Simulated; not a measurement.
1,2-elimination

Start structure (InH$_{2}$ClO$_{2}$, singlet), relaxed at PBE0-D4/def2-TZVP:

In1  (-0.189, 0.272, 0.160)
O2  (1.519, -0.204, -0.700)
O3  (-1.593, -1.086, 0.352)
H4  (-1.319, -1.932, -0.012)
Cl5  (-0.547, 2.412, 0.939)
H6  (2.129, 0.538, -0.739)
(Å)

The step: InH₂ClO₂ ([OH][In]([OH])[Cl]) → InClO + H₂O (still joined by a long In–O bond); bonds formed: O2–H4; bonds broken: O3–H4; bonds weakened to dative contacts: In1–O2. Computed with an electronic-structure code (basis: def2-TZVPP and def2-QZVPP); correlated methods freeze the cores. Filled d shells of the heavier atoms are correlated. Core potentials replace the inner electrons of the atoms past krypton. The def2 sets are not built for correlating such inner shells, so the correlated values are less sure here. Extrapolation: Hartree–Fock as exp(−7.88 √X), correlation as X^−2.97. Energies below are by CCSD(T) at an estimated basis limit (MP2 extrapolated from triple and quadruple zeta, plus CCSD(T) − MP2 in triple zeta).

Problem. What are the electronic barrier and the energy of the step, from the start structure to the end structure? (Judge from chemistry; the value comes from the calculation.)

Solution. The calculation gives: Barrier 42.87 kcal/mol; step energy 39.51 kcal/mol (uphill); reverse barrier, their difference, 3.36 kcal/mol. Barrier and step energy count from the start structure, the reverse barrier from the end structure.

The saddle point: One imaginary mode of 809i cm⁻¹.
| pair | start (Å) | saddle (Å) | end (Å) |
| --- | --- | --- | --- |
| O2–H4 | 3.39 | 1.13 | 0.99 |
| In1–O2 | 1.97 | 2.24 | 2.42 |
| O3–H4 | 0.96 | 1.39 | 1.91 |

Zero-point energy (harmonic, PBE0-D4): ZPE is 17.17 kcal/mol at the start and 15.38 kcal/mol at the saddle, so the barrier goes from 42.87 to 41.09 kcal/mol.

First-order rate constant out of the start structure at 698 K by transition-state theory, with harmonic vibrational free energies alone and no tunnelling: ΔA‡ = 43.93 kcal/mol, so k = (kB T/h) exp(−ΔA‡/kB T) ≈ 10^-1 s⁻¹ (an order of magnitude at best: rotation, the number of equivalent paths and anharmonicity are left out).

T1 diagnostic: at most 0.023. The restricted Hartree–Fock reference is unstable towards an unrestricted one at one or more of these structures.

Labels in which every atom is bracketed show which atoms are joined, not bond orders.

For scale, one of the runs: CCSD(T)/def2-TZVPP, 182 basis functions, launched by `dft run in.yaml --threads 4 --pin off --events-out ev --progress --plain --max-ram 9574MiB`. Hardware: 4 CPU threads of an Arm Neoverse V1, shared host. Wall time 60 s; peak host memory 2 GiB.
